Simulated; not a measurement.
The numbers below are computed, except where a source is named.
Pm, configuration [Xe] 4f5 6s2 (the NIST ground configuration). Level of theory: scalar-relativistic Kohn-Sham, PBE, spin-unpolarised, spherical densities, finite nucleus; Fermi nuclear charge, rms radius 4.962 fm (a radial shooting solver on a logarithmic mesh with Libxc functionals).

Normalised radial functions P(r) = r R(r), r in bohr:

```
   r/bohr * 4s, o 4p (the largest magnitude, 1.54, reaches the edge; | marks zero, & curves that meet)
 0.003879                             o    *
 0.005257                             |o   *
 0.007182                             |o    *
 0.009811                             | o    *
   0.0134                             |  o  *
  0.01817                             |   o*
  0.02482                             | *   o
   0.0339                          *  |        o
  0.04595                     *       |         o
  0.06277                   *         |        o
  0.08576                     *       |   o
   0.1172                         o   |*
   0.1588                o            |           *
   0.2169               o             |              *
   0.2963                           o | *
   0.4049           *                 |               o
   0.5487  *                          |                         o
   0.7496         *                   |                    o
    1.024                     *       |         o
    1.399                           * |  o
    1.896                             &
     2.59                             &
    3.539                             &
    4.796                             &
    6.552                             &
    8.951                             &
    12.23                             &
```

4s: eigenvalue -317.36 eV, 3 radial nodes at r = 0.0284, 0.113, 0.307 bohr, <r> = 0.593 bohr, 90 % of the charge inside 0.851 bohr. 4p: eigenvalue -236.70 eV, 2 radial nodes at r = 0.101, 0.308 bohr, <r> = 0.628 bohr, 90 % of the charge inside 0.913 bohr.

Run time: the calculation behind this took 0.14 s (wall time) on one thread (processor not recorded).
